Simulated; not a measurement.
Harmonic frequencies (cm⁻¹) at PBE0-D4/def2-TZVP from the program: 58, 123, 202, 213, 340, 397, 504, 527, 658, 709, 777, 840, 889, 953, 2152, 2187, 2670, 3882.

Each molecule was computed in one conformer, which needn't be the lowest.

(1) Which molecule is it?
A. `ClC=C1C=C1`
B. `S[SiH2][TeH]`
C. `[OH][GeH2][S]S`
D. `BC(C)=O`

## Answers

(1) C.

Wall times of runs on species here: PBE0-D4/def2-TZVP vibrational analysis (4 runs), 78 s to 2 min each. They ran on 2 to 4 threads of Arm Neoverse V1 or Arm Neoverse V2 (where recorded). Some shared hosts; development build.
